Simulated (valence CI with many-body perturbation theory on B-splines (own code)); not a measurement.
Values are calculated unless marked as measured or tabulated.
Level structure of Md68+

Method: relativistic CI+MBPT: five valence electrons over a frozen Dirac-Fock core [Ar] 3d10, a basis of 11 s, 11 p, 10 d, 8 f, 5 g, 2 h functions for each j, with the one-electron correlation potential Σ1 (screened to all orders), the two-electron term Σ2, the three-electron term Σ3, Breit, model QED; selected single and double excitations, second order for the rest, scaled by the run's own slope (own B-spline code, finite nucleus).

The last digits are not significant, and no measured levels were compared; by estimate large intervals hold to a few tenths of a per cent, small ones and those within an open d or f shell to about a per cent. Among the levels kept, up to 2100 cm⁻¹ of a level comes from second order outside the variational space, and about a tenth of that is noise between levels of different J, which matters for small intervals.

Levels 46 to 90 of 170, with energies above the lowest level, (4s^2 4p1/2^2 4p3/2) J=3/2. "Leading %" is the weight of the configuration and term that name the level; weights of strongly mixed levels are sums over their largest components and can fall short. In the jj column 3d3/2^4 stands for four electrons in 3d with j = 3/2.

| No. | Configuration | Term | J | E (Ry) | Leading % | Leading jj | Second component | g |
| --- | --- | --- | --- | --- | --- | --- | --- | --- |
| 46 | 4s2.4p.4d2 | 4G° | 7/2 | 82.926 | 46 | 4s^2 4p1/2 4d3/2 4d5/2 (87 %) | 13 % 4s2.4p.4d2 2G° | 1.006 |
| 47 | 4s2.4p.4d2 | 2D° | 5/2 | 83.124 | 22 | 4s^2 4p1/2 4d3/2 4d5/2 (89 %) | 18 % 4s2.4p.4d2 4F° | 1.035 |
| 48 | 4s2.4p.4d2 | 2H° | 9/2 | 83.204 | 45 | 4s^2 4p1/2 4d3/2 4d5/2 (78 %) | 24 % 4s2.4p.4d2 2G° | 0.995 |
| 49 | 4s2.4p.4d2 | 4D° | 3/2 | 83.475 | 40 | 4s^2 4p1/2 4d3/2 4d5/2 (95 %) | 19 % 4s2.4p.4d2 2D° | 1.132 |
| 50 | 4s2.4p.4d2 | 4P° | 1/2 | 83.646 | 49 | 4s^2 4p1/2 4d3/2 4d5/2 (98 %) | 27 % 4s2.4p.4d2 4D° | 1.778 |
| 51 | 4s2.4p2.4f | 4G° | 7/2 | 84.829 | 37 | 4s^2 4p1/2 4p3/2 4f5/2 (68 %) | 23 % 4s2.4p2.4f 2G° | 0.994 |
| 52 | 4s2.4p2.4f | 4G° | 5/2 | 84.829 | 37 | 4s^2 4p1/2 4p3/2 4f5/2 (82 %) | 25 % 4s2.4p2.4f 2D° | 0.949 |
| 53 | 4s2.4p2.4f | 2G° | 7/2 | 84.904 | 40 | 4s^2 4p1/2 4p3/2 4f5/2 (65 %) | 14 % 4s2.4p.4d2 2F° | 1.021 |
| 54 | 4s2.4p2.4f | 4F° | 3/2 | 85.040 | 70 | 4s^2 4p1/2 4p3/2 4f5/2 (96 %) | 14 % 4s2.4p2.4f 2D° | 0.570 |
| 55 | 4s2.4p2.4f | 2F° | 5/2 | 85.082 | 29 | 4s^2 4p1/2 4p3/2 4f5/2 (51 %) | 10 % 4s2.4p.4d2 4F° | 1.007 |
| 56 | 4s2.4p.4d2 | 2P° | 3/2 | 85.793 | 18 | 4s^2 4p1/2 4d3/2 4d5/2 (64 %) | 18 % 4s2.4p2.4f 2D° | 1.167 |
| 57 | 4s2.4p2.4f | 2H° | 9/2 | 85.956 | 38 | 4s^2 4p1/2 4p3/2 4f5/2 (73 %) | 23 % 4s2.4p2.4f 4G° | 1.025 |
| 58 | 4s2.4p2.4f | 2F° | 5/2 | 86.048 | 29 | 4s^2 4p1/2 4p3/2 4f5/2 (54 %) | 9 % 4s2.4p.4d2 4F° | 1.067 |
| 59 | 4s2.4p2.4f | 2D° | 3/2 | 86.206 | 34 | 4s^2 4p1/2 4p3/2 4f5/2 (67 %) | 21 % 4s2.4p2.4f 4D° | 1.096 |
| 60 | 4s2.4p2.4f | 2P° | 1/2 | 86.265 | 63 | 4s^2 4p1/2 4p3/2 4f5/2 (99 %) | 35 % 4s2.4p2.4f 4D° | 0.425 |
| 61 | 4s2.4p2.4f | 4D° | 7/2 | 86.584 | 28 | 4s^2 4p1/2 4p3/2 4f5/2 (35 %) | 15 % 4s2.4p2.4f 4G° | 1.157 |
| 62 | 4s2.4p2.4f | 4F° | 9/2 | 87.338 | 44 | 4s^2 4p1/2 4p3/2 4f7/2 (97 %) | 36 % 4s2.4p2.4f 4G° | 1.225 |
| 63 | 4s2.4p2.4f | 2G° | 7/2 | 87.564 | 38 | 4s^2 4p1/2 4p3/2 4f7/2 (72 %) | 18 % 4s2.4p2.4f 4D° | 1.110 |
| 64 | 4s2.4p2.4f | 2D° | 5/2 | 87.566 | 44 | 4s^2 4p1/2 4p3/2 4f7/2 (97 %) | 34 % 4s2.4p2.4f 4D° | 1.199 |
| 65 | 4s2.4p2.4f | 2H° | 11/2 | 87.816 | 64 | 4s^2 4p1/2 4p3/2 4f7/2 (99 %) | 35 % 4s2.4p2.4f 4G° | 1.144 |
| 66 | 4s2.4p2.4f | 2F° | 7/2 | 87.829 | 68 | 4s^2 4p1/2 4p3/2 4f7/2 (86 %) | 9 % 4s2.4p2.4f 2G° | 1.144 |
| 67 | 4s2.4p2.4f | 2G° | 9/2 | 87.919 | 63 | 4s^2 4p1/2 4p3/2 4f7/2 (87 %) | 12 % 4s2.4p2.4f 2H° | 1.110 |
| 68 | 4s.4p2.4d2 | 4F | 3/2 | 87.993 | 43 | 4s 4p1/2^2 4d3/2^2 (99 %) | 24 % 4s.4p2.4d2 6G | 0.494 |
| 69 | 4s2.4p2.4f | 2F° | 5/2 | 88.516 | 48 | 4s^2 4p1/2 4p3/2 4f7/2 (95 %) | 33 % 4s2.4p2.4f 2D° | 0.996 |
| 70 | 4s.4p4 | 4P | 3/2 | 88.533 | 79 | 4s 4p1/2 4p3/2^3 (95 %) | 14 % 4s.4p4 2D | 1.560 |
| 71 | 4s.4p2.4d2 | 4F | 5/2 | 88.625 | 23 | 4s 4p1/2^2 4d3/2^2 (98 %) | 10 % 4s.4p2.4d2 6G | 1.049 |
| 72 | 4s2.4p2.4f | 2P° | 3/2 | 88.639 | 51 | 4s^2 4p1/2 4p3/2 4f7/2 (94 %) | 36 % 4s2.4p2.4f 2D° | 1.126 |
| 73 | 4s.4p2.4d2 | 4P | 1/2 | 89.465 | 43 | 4s 4p1/2^2 4d3/2^2 (98 %) | 19 % 4s.4p2.4d2 6D | 2.181 |
| 74 | 4s.4p4 | 2D | 5/2 | 89.573 | 66 | 4s 4p1/2 4p3/2^3 (95 %) | 29 % 4s.4p4 4P | 1.309 |
| 75 | 4s.4p4 | 2P | 1/2 | 90.817 | 60 | 4s 4p1/2 4p3/2^3 (93 %) | 33 % 4s.4p4 4P | 1.354 |
| 76 | 4s.4p4 | 2D | 3/2 | 90.895 | 44 | 4s 4p1/2 4p3/2^3 (92 %) | 43 % 4s.4p4 2P | 1.076 |
| 77 | 4s2.4p.4d2 | 4D° | 7/2 | 92.138 | 34 | 4s^2 4p1/2 4d5/2^2 (90 %) | 27 % 4s2.4p.4d2 2F° | 1.226 |
| 78 | 4s2.4p.4d2 | 2G° | 9/2 | 92.269 | 33 | 4s^2 4p1/2 4d5/2^2 (92 %) | 24 % 4s2.4p.4d2 4G° | 1.116 |
| 79 | 4s2.4p.4d2 | 2P° | 3/2 | 92.368 | 29 | 4s^2 4p1/2 4d5/2^2 (94 %) | 23 % 4s2.4p.4d2 2D° | 1.292 |
| 80 | 4s2.4p.4d2 | 2F° | 5/2 | 92.455 | 39 | 4s^2 4p1/2 4d5/2^2 (96 %) | 26 % 4s2.4p.4d2 2D° | 1.079 |
| 81 | 4s2.4p.4d2 | 2P° | 1/2 | 93.370 | 69 | 4s^2 4p1/2 4d5/2^2 (98 %) | 21 % 4s2.4p.4d2 4D° | 0.651 |
| 82 | 4s2.4p2.4d | 2D | 3/2 | 95.813 | 29 | 4s^2 4p3/2^2 4d3/2 (90 %) | 26 % 4s2.4p2.4d 4P | 1.192 |
| 83 | 4s2.4p2.4d | 2F | 5/2 | 95.883 | 26 | 4s^2 4p3/2^2 4d3/2 (95 %) | 26 % 4s2.4p2.4d 4D | 1.151 |
| 84 | 4s2.4p2.4d | 2F | 7/2 | 95.911 | 23 | 4s^2 4p3/2^2 4d3/2 (62 %) | 18 % 4s2.4p2.4d 2G | 1.123 |
| 85 | 4s.4p2.4d2 | 4F | 7/2 | 95.951 | 15 | 4s 4p1/2^2 4d3/2 4d5/2 (55 %) | 13 % 4s2.4p2.4d 2F | 1.155 |
| 86 | 4s2.4p2.4d | 4P | 1/2 | 95.998 | 48 | 4s^2 4p3/2^2 4d3/2 (93 %) | 21 % 4s2.4p2.4d 2P | 1.743 |
| 87 | 4s.4p2.4d2 | 4F | 5/2 | 96.132 | 21 | 4s 4p1/2^2 4d3/2 4d5/2 (89 %) | 12 % 4s.4p2.4d2 6G | 1.191 |
| 88 | 4s.4p2.4d2 | 2G | 9/2 | 96.363 | 18 | 4s 4p1/2^2 4d3/2 4d5/2 (73 %) | 11 % 4s.4p2.4d2 4F | 1.152 |
| 89 | 4s.4p2.4d2 | 4P | 3/2 | 96.469 | 28 | 4s 4p1/2^2 4d3/2 4d5/2 (96 %) | 22 % 4s.4p2.4d2 6D | 1.529 |
| 90 | 4s.4p2.4d2 | 2G | 7/2 | 96.977 | 17 | 4s 4p1/2^2 4d3/2 4d5/2 (79 %) | 16 % 4s.4p2.4d2 4H | 0.954 |

Where two levels of one J and parity lie close, their mixing, g and order are uncertain.

Time and hardware: a run of the calculation behind this took 4.9 min of wall time on one thread of Arm Neoverse V2. The host was shared with other jobs.
